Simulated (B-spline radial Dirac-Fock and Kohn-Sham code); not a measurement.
## Ra⁸¹⁺: scattering cross sections and density moments

System: radium as Ra⁸¹⁺, [He] 2s2 2p3.

Input file task.json (cfg lists n, l and occupation; rrms is the nuclear radius in fm):

```json
{"items": [{
  "Z": 88,
  "q": 81,
  "cfg": [[1, 0, 2], [2, 0, 2], [2, 1, 3]],
  "A": 226,
  "rrms": 5.7211,
  "do": ["scatter"],
  "s": [0.0, 0.05, 0.1, 0.15, 0.2, 0.25, 0.3, 0.35, 0.4, 0.45, 0.5, 0.6, 0.7, 0.8, 0.9, 1.0, 1.1, 1.2, 1.4, 1.6, 1.8, 2.0, 2.5, 3.0, 3.5, 4.0, 5.0, 6.0],
  "pz": [0, 0.1, 0.15, 0.22, 0.32, 0.47, 0.68, 1.0, 1.5, 2.2, 3.2, 4.7, 6.9, 10.0, 15.0, 22.0, 32.0, 47.0, 69.0, 100.0, 150.0],
  "hv_scatter": [1000, 17479.3, 20000, 30000, 50000, 100000, 200000, 500000]
}]}
```

Command: `python xray_run.py task.json out`

Level of theory: configuration-average Dirac-Fock orbitals; a radial B-spline solver.

| Item | Value |
| --- | --- |
| Sum of ⟨r⟩ | 0.3080 bohr |
| Sum of ⟨r²⟩ | 0.01957 bohr² |
| Sum of ⟨1/r⟩ | 359.48 per bohr |
| Langevin diamagnetic susceptibility | -0.0155 × 10⁻⁶ cm³/mol |
| Lamb shielding (α²/3)Σ⟨1/r⟩ | 6381 ppm |

Coherent scattering is the Thomson cross section weighted by f₀², without anomalous dispersion; incoherent scattering is Klein-Nishina weighted by S. The Lamb formula is the non-relativistic shielding expression. Electron correlation is left out. A dash stands where the photon energy is too low for the impulse approximation behind that column.

```
hν (keV)  coherent (b)  incoherent (b)  incoherent per electron (b)
       1         32.59               –                            –
 17.4793         31.31               –                            –
      20         30.93               –                            –
      30         29.04               –                            –
      50         24.22               –                            –
     100         13.55               –                            –
     200         5.515           1.804                        0.258
     500         1.350           1.710                        0.244
```

Incoherent scattering overtakes coherent scattering between 200 and 500 keV.

Values without a named source are computed, but for edge energies of neutral atoms, which are taken from tables.
